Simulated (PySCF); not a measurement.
# Two-photon absorption: `[SiH2]([C@@H](CC)[SiH3])P`, C$_{3}$H$_{13}$PSi$_{2}$

Geometry:
```json
{"atom": "C1", "x (Å)": "-1.454", "y (Å)": "-1.544", "z (Å)": "1.032"}
{"atom": "C2", "x (Å)": "-1.109", "y (Å)": "-0.066", "z (Å)": "0.901"}
{"atom": "C3", "x (Å)": "-0.481", "y (Å)": "0.282", "z (Å)": "-0.451"}
{"atom": "Si4", "x (Å)": "-0.308", "y (Å)": "2.173", "z (Å)": "-0.630"}
{"atom": "Si5", "x (Å)": "1.168", "y (Å)": "-0.640", "z (Å)": "-0.730"}
{"atom": "P6", "x (Å)": "2.248", "y (Å)": "-0.688", "z (Å)": "1.234"}
{"atom": "H7", "x (Å)": "-2.087", "y (Å)": "-1.863", "z (Å)": "0.206"}
{"atom": "H8", "x (Å)": "-1.983", "y (Å)": "-1.732", "z (Å)": "1.964"}
{"atom": "H9", "x (Å)": "-0.549", "y (Å)": "-2.148", "z (Å)": "1.026"}
{"atom": "H10", "x (Å)": "-0.414", "y (Å)": "0.209", "z (Å)": "1.701"}
{"atom": "H11", "x (Å)": "-2.020", "y (Å)": "0.524", "z (Å)": "1.044"}
{"atom": "H12", "x (Å)": "-1.165", "y (Å)": "-0.056", "z (Å)": "-1.236"}
{"atom": "H13", "x (Å)": "0.194", "y (Å)": "2.492", "z (Å)": "-1.968"}
{"atom": "H14", "x (Å)": "0.614", "y (Å)": "2.693", "z (Å)": "0.383"}
{"atom": "H15", "x (Å)": "-1.622", "y (Å)": "2.793", "z (Å)": "-0.441"}
{"atom": "H16", "x (Å)": "0.981", "y (Å)": "-2.042", "z (Å)": "-1.132"}
{"atom": "H17", "x (Å)": "1.935", "y (Å)": "0.011", "z (Å)": "-1.803"}
{"atom": "H18", "x (Å)": "3.466", "y (Å)": "-1.043", "z (Å)": "0.687"}
{"atom": "H19", "x (Å)": "2.578", "y (Å)": "0.656", "z (Å)": "1.235"}
```

Theory: TDDFT wB97X-D/def2-SVPD excited states, vertical, gas phase (PySCF 2.14.0). Geometry: GFN2-xTB.

(1) How strongly do the lowest singlets absorb one photon, and two photons of half the energy?

Answers

(1) δ for parallel linear polarisation; σ at the peak of a Lorentzian of half width 0.1 eV, single beam; Ω is circular over linear.
| state | E (eV) | f | photon λ (nm) | δ (au) | σ (GM) | Ω | main |
| --- | --- | --- | --- | --- | --- | --- | --- |
| S1 | 6.60 | 0.018 | 376 | 1.74 | 0.03 | 1.30 | HOMO→LUMO+1 0.36, HOMO→LUMO+2 0.20 |
| S2 | 6.93 | 0.066 | 358 | 4.56 | 0.08 | 0.90 | HOMO→LUMO 0.46, HOMO→LUMO+1 0.28 |
| S3 | 7.20 | 0.220 | 345 | 6.36 | 0.12 | 0.51 | HOMO→LUMO+2 0.35, HOMO→LUMO 0.25 |
| S4 | 7.53 | 0.013 | 329 | 2.89 | 0.06 | 1.39 | HOMO→LUMO+4 0.38, HOMO→LUMO+5 0.17 |
| S5 | 7.72 | 0.026 | 321 | 15.4 | 0.34 | 1.10 | HOMO−1→LUMO 0.37, HOMO−1→LUMO+1 0.22 |

Among these, the strongest one-photon state is S3, the strongest two-photon state S5, with a dipole change of 2.3 D (relaxed, norm of the difference vector).

Time and hardware: the PySCF run behind this (19 atoms in its input) took 60 s of wall time on one thread of Arm Neoverse V1. The host was shared with other jobs.
